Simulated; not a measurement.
Ligand-field states of [Cr(NCSe)4]2- (CrC₄Se₄N₄²⁻) at its PBE-D4/def2-SVP geometry (relaxed as a quintet).

```xyz
13

Cr    0.006    0.002    0.008
N    -1.236   -0.007   -1.546
C    -1.983   -0.022   -2.475
Se   -3.098   -0.044   -3.862
N     0.710   -1.771   -0.555
C     1.124   -2.832   -0.907
Se    1.744   -4.417   -1.432
N     1.234    0.001    1.572
C     1.966    0.000    2.514
Se    3.058   -0.002    3.920
N    -0.689    1.784    0.553
C    -1.107    2.855    0.869
Se   -1.729    4.455    1.342
```

CASSCF(4,5) on the Cr 3d shell in def2-SVP, averaged with equal weights over 5 quintets and 12 triplets and 6 singlets, then SC-NEVPT2; no spin–orbit coupling. The space holds no ligand orbitals and no second d shell, so covalent complexes are described poorly.

**Question.** Estimate the states' energies above the lowest.

**Answer.** 
| state | CASSCF (eV) | NEVPT2 (eV) |
| --- | --- | --- |
| quintet 1 | 0.00 | 0.00 |
| quintet 2 | 2.28 | 2.51 |
| quintet 3 | 2.75 | 2.93 |
| quintet 4 | 2.75 | 2.93 |
| quintet 5 | 2.86 | 3.06 |
| triplet 1 | 2.47 | 2.31 |
| triplet 2 | 2.50 | 2.34 |
| triplet 3 | 2.50 | 2.34 |
| triplet 4 | 2.53 | 2.38 |
| triplet 5 | 2.89 | 2.64 |
| triplet 6 | 2.92 | 2.68 |
| triplet 7 | 2.92 | 2.68 |
| triplet 8 | 3.09 | 2.77 |
| triplet 9 | 3.15 | 2.85 |
| triplet 10 | 3.23 | 2.89 |
| triplet 11 | 3.23 | 2.89 |
| triplet 12 | 3.83 | 3.55 |
| singlet 1 | 3.54 | 3.35 |
| singlet 2 | 3.54 | 3.34 |
| singlet 3 | 3.55 | 3.35 |
| singlet 4 | 3.55 | 3.35 |
| singlet 5 | 3.95 | 3.48 |
| singlet 6 | 4.01 | 3.68 |
The lowest NEVPT2 state is a quintet. Hardware: 2 threads of AMD EPYC 7R13 on a shared host and a share (18 GiB) of an NVIDIA H100 80GB HBM3. Wall time 4.8 min, peak host memory 2 GiB.
